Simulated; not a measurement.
M(CO)Me with several metals: PBE-D4/def2-TZVPD single points on relaxed structures, gas phase. Core potentials for Ag, Au, no spin–orbit coupling. A negative affinity means that the extra electron isn't bound at that geometry and level; within about 0.2 eV of zero the sign isn't settled. Binding counts from free atoms in the multiplicity of their measured ground term, without zero-point energy. Names give formal oxidation states. The structures are stationary points that may keep the symmetry of their start. Remarks come from the PBE and PBE0 runs and from stability tests at other levels; not every state was tested. A HOMO above zero means that the electron is unbound at that level and held by the basis, or that self-interaction error raises the level; the energy of removing that electron tells which. HOMO above LUMO (over both spins in singlets and doublets, within one spin in higher multiplets; at PBE or PBE0), or a gap under 0.15 eV within one spin, warns that the state may not be the lowest or that an electron is smeared out.

```json
{"species": "Au(CO)Me (C2H3AuO)", "atoms": "7", "state": "singlet", "geometry": "PBE0-D4/def2-SVP", "HOMO (eV)": "-6.45", "LUMO (eV)": "-2.86", "gap (eV)": "3.59", "vertical EA (eV)": "-0.04", "binding per atom (eV)": "4.22", "point group (within 0.1 Å)": "C3v", "remarks": "HOMO above zero (-1 doublet), gap within one spin near zero at PBE or PBE0 (-1 doublet)"}
{"species": "Cu(CO)Me (C2H3CuO)", "atoms": "7", "state": "singlet", "geometry": "PBE-D4/def2-SVP", "HOMO (eV)": "-5.70", "LUMO (eV)": "-3.26", "gap (eV)": "2.44", "vertical EA (eV)": "0.22", "binding per atom (eV)": "4.18", "point group (within 0.1 Å)": "–", "remarks": "HOMO above zero (-1 doublet)"}
{"species": "Ag(CO)Me (C2H3AgO)", "atoms": "7", "state": "singlet", "geometry": "PBE-D4/def2-SVP", "HOMO (eV)": "-5.50", "LUMO (eV)": "-3.25", "gap (eV)": "2.25", "vertical EA (eV)": "0.20", "binding per atom (eV)": "4.04", "point group (within 0.1 Å)": "C3v", "remarks": "HOMO above zero (-1 doublet)"}
```

The gap (eV) runs from 2.25 (Ag(CO)Me) to 3.59 (Au(CO)Me). The vertical EA (eV) runs from -0.04 (Au(CO)Me) to 0.22 (Cu(CO)Me).

Wall times with 7 atoms in the input, where recorded: PBE0-D4/def2-TZVP single point (3 runs), 1.1 to 2.3 s each; PBE-D4/def2-TZVPD single point (6 runs), 1.5 to 37 s each; PBE0-D4/def2-SVP relaxation, 14 s; PBE-D4/def2-SVP relaxation (2 runs), 4.9 to 38 s each. They ran on 4 threads of various Arm Neoverse and Intel Xeon processors. Launch command: `dft run in.yaml --threads 4 --pin off --events-out ev --progress --plain --max-ram 3916MiB`. The times give a sense of scale, and aren't a controlled comparison. The hosts were shared with other jobs. The program was a development build.
